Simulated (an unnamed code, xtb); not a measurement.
Molecule: sum formula GaHBr2, net charge 0, singlet state. SMILES: [Br][GaH][Br]

Atoms: Br1, Ga2, Br3, H4. Bonds: Br1-Ga2, Ga2-Br3, Ga2-H4.

Optimised bond lengths (Å) and angles (degrees) at several levels: GFN1-xTB with xtb; HF/def2-TZVP with the unnamed code; SVWN5/def2-TZVP with the unnamed code; wB97X-V/def2-TZVP with the unnamed code; MP2/def2-TZVP (frozen core, with the 3d shells of Ga and Br left uncorrelated) with the unnamed code.

```tsv
coordinate	GFN1-xTB	HF/def2-TZVP	SVWN5/def2-TZVP	wB97X-V/def2-TZVP	MP2/def2-TZVP
Br1-Ga2	2.327	2.290	2.253	2.268	2.291
Ga2-Br3	2.327	2.290	2.253	2.268	2.291
Ga2-H4	1.518	1.552	1.547	1.544	1.560
Br1-Ga2-Br3	114.0	116.9	115.4	115.8	116.3
Br1-Ga2-H4	123.0	121.6	122.3	122.1	121.9
```
